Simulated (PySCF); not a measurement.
A PySCF script (with the pyscf-properties extension) for the NMR shieldings of SMILES F[C@H]1C(B(F)P)=CC1, C4H6BF2P, on a GFN2-xTB geometry:

```python
import basis_set_exchange as bse
import numpy as np
from pyscf import gto, dft
from pyscf.prop import nmr

atoms = """
F     1.582196    1.808754    1.320955
B     1.341447    0.894293    0.387199
P     2.712117    0.519520   -0.873223
C    -0.076289    0.295078    0.309071
C    -1.219608    0.417338    1.014770
C    -2.040194   -0.459114    0.120618
C    -0.720848   -0.686395   -0.656026
F    -0.740289   -0.310366   -1.973764
H     3.753282    0.394610    0.028021
H     2.487966   -0.837536   -1.002169
H    -1.472261    0.941395    1.918609
H    -2.789543    0.070948   -0.464415
H    -2.490258   -1.341859    0.573058
H    -0.328397   -1.707141   -0.625072
"""
names = dict.fromkeys(["F", "B", "P", "C", "H"], "pcSseg-1")
basis = {el: gto.basis.parse(bse.get_basis(n, elements=[el], fmt="nwchem")) for el, n in names.items()}
mol = gto.M(atom=atoms, basis=basis, charge=0, verbose=0)
mf = dft.RKS(mol, xc="PBE0")
mf.grids.level = 2
mf.grids.alignment = dft.numint.BLKSIZE   # the property module wants whole blocks of grid points
mf.conv_tol = 1e-9
mf.kernel()

calc = nmr.RKS(mf)   # GIAO
C = mf.mo_coeff
Co = C[:, mf.mo_occ > 0]
resp = mf.gen_response(singlet=True, hermi=2)
def vind(x):   # induced exchange potential for any number of trial vectors
    d = np.einsum("pi,xij,qj->xpq", C, 2 * x.reshape(-1, C.shape[1], Co.shape[1]), Co, optimize=True)
    return np.einsum("xpq,pi,qj->xij", resp(d - d.transpose(0, 2, 1)), C, Co, optimize=True).ravel()
mo1, _ = nmr.rhf.solve_mo1(calc, with_cphf=vind)
sigma = calc.kernel(mo1)
for i, s in enumerate(sigma):   # ppm
    w = np.linalg.eigvalsh((s + s.T) / 2)
    print("%2d %-2s iso %8.1f  s11 %8.1f  s22 %8.1f  s33 %8.1f" % (i, mol.atom_pure_symbol(i), w.mean(), *w))
```

Q: Give the expected output.

A: 
```
 0 F  iso    191.4  s11    -15.5  s22    101.5  s33    488.2
 1 B  iso     44.6  s11    -25.1  s22     71.8  s33     87.1
 2 P  iso    561.0  s11    525.8  s22    527.9  s33    629.4
 3 C  iso     25.2  s11    -86.0  s22     24.8  s33    136.8
 4 C  iso     20.0  s11    -95.4  s22     -6.2  s33    161.6
 5 C  iso    143.9  s11    132.5  s22    144.2  s33    154.9
 6 C  iso     96.8  s11     62.5  s22     83.5  s33    144.4
 7 F  iso    368.0  s11    352.1  s22    374.2  s33    377.6
 8 H  iso     29.7  s11     25.0  s22     26.9  s33     37.4
 9 H  iso     29.7  s11     24.4  s22     28.6  s33     36.0
10 H  iso     24.2  s11     22.3  s22     24.4  s33     26.1
11 H  iso     28.8  s11     26.0  s22     27.5  s33     32.9
12 H  iso     28.7  s11     25.7  s22     26.9  s33     33.5
13 H  iso     26.2  s11     23.8  s22     25.2  s33     29.4
```

These numbers come from an equivalent density-fitted implementation of the same equations, which agrees with the script to about 0.01 ppm for H and up to a few tenths of a ppm for heavy atoms, so last digits may differ.

Size and cost of the density-fitted run: 173 basis functions, 23 s wall time on 1 thread of an Arm Neoverse V2, shared host; peak memory 0.78 GiB.
